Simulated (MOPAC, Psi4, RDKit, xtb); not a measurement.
Two geometries of SMILES O=C(O)CC[SeH] (C3H6O2Se), relaxed at B3LYP-D3(BJ)/def2-SVP with one dihedral held; other torsions can differ between them too.

Structure A

```
12

O      1.6997    -0.8168    -3.8561
C      0.6433    -0.9464    -3.2929
O     -0.4084    -0.1312    -3.5217
C      0.3166    -2.0059    -2.2629
C     -0.0868    -1.4547    -0.8934
Se    -1.8570    -0.5462    -0.8949
H     -0.1210     0.5393    -4.1652
H      1.2185    -2.6261    -2.1587
H     -0.4948    -2.6379    -2.6611
H      0.6708    -0.7523    -0.5174
H     -0.1655    -2.2864    -0.1823
H     -2.1662    -0.9487     0.4934
```

Structure B

```
12

O      1.3047    -0.0228    -3.6537
C      0.6660    -0.9440    -3.2134
O     -0.5191    -1.3296    -3.7305
C      1.0475    -1.7804    -2.0107
C      0.4861    -1.2044    -0.7071
Se    -1.5016    -1.2235    -0.6813
H     -0.7353    -0.7065    -4.4461
H      2.1458    -1.7805    -1.9499
H      0.6948    -2.8129    -2.1526
H      0.8294    -0.1695    -0.5705
H      0.8348    -1.8089     0.1402
H     -1.5738    -0.9081     0.7601
```

Problem. Which is lower in energy at the level DF-MP2 (frozen core)/cc-pVTZ // B3LYP-D3(BJ)/def2-SVP in Psi4 1.11, and by how much?

Solution. B is lower, by 2.89 kJ/mol (dihedral O1–C2–C4–C5: 120° in A, 90° in B).

E(B) − E(A) in kJ/mol at the other levels, on the same two geometries: PBE/def2-TZVP // B3LYP-D3(BJ)/def2-SVP (Psi4) -1.92; PBE-D3(BJ)/def2-TZVP // B3LYP-D3(BJ)/def2-SVP (Psi4) -2.12; HF/cc-pVTZ // B3LYP-D3(BJ)/def2-SVP (Psi4) -2.25; UFF // B3LYP-D3(BJ)/def2-SVP (RDKit) -7.84; PM3, restricted, heats of formation // B3LYP-D3(BJ)/def2-SVP (MOPAC) -0.89; AM1, restricted, heats of formation // B3LYP-D3(BJ)/def2-SVP (MOPAC) -3.61; GFN1-xTB // B3LYP-D3(BJ)/def2-SVP (xtb) -2.22.
